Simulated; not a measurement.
Gas-phase electronic energies from the program, PBE0-D4/def2-TZVP geometries. CBS: MP2 limit from def2 TZ/QZ plus the TZ coupled-cluster correction, frozen cores. This one scheme is used for every species. Functionals use def2-TZVPP. B3LYP here is the variant with VWN-RPA as its local correlation; programs differ in this. def2 core potentials past Kr. For I outer-core shells are correlated without core-valence functions, which leaves a few kJ/mol of doubt a bond. Each species was taken in one conformer, which may not be the lowest.

`[AlH2][CH2]CI` + `O[SiH2]F` → `F[SiH2]OCI` + `[CH3][AlH2]`  (substitution at a C–C bond)

```csv
level,ΔE (kJ/mol),difference from CCSD(T)/CBS
PBE-D4,39.1,-9.5
r2SCAN-D4,39.7,-8.9
ωB97M-V,42.4,-6.2
r2SCAN,40.0,-8.6
B3LYP,38.5,-10.1
HF/def2-TZVPP,40.9,-7.7
MP2/def2-TZVPP,53.0,4.4
CCSD/def2-TZVPP,47.2,-1.4
SCS-MP2/def2-QZVPP,50.1,1.5
CCSD/CBS(def2),48.9,0.3
CCSD(T)/CBS,48.6,0
```

Largest T1 diagnostic among the species: 0.011.

From PBE to PBE0 (25 % exact exchange), in def2-TZVPP and without D4, ΔE moves by +3.8 kJ/mol. In def2-TZVPP, CCSD(T) changes the Hartree–Fock value by +6.0 kJ/mol (the triples alone add −0.3 kJ/mol) and MP2 changes it by +12.1 kJ/mol.

CCSD(T)/CBS has its own doubt, a few kJ/mol and more with outer-core shells, so smaller differences from it don't rank the levels.

Wall-clock times of runs on species here (6 to 10 atoms): PBE-D4/def2-TZVPP single point (4 runs), 1.3 to 3.2 s each on 2 to 4 threads; CCSD(T)/def2-QZVPP single point, 6.2 min on 2 threads. They ran on Arm Neoverse V1 or Intel Xeon at 2.8 GHz (where recorded). Some hosts were shared, and the program was a development build.
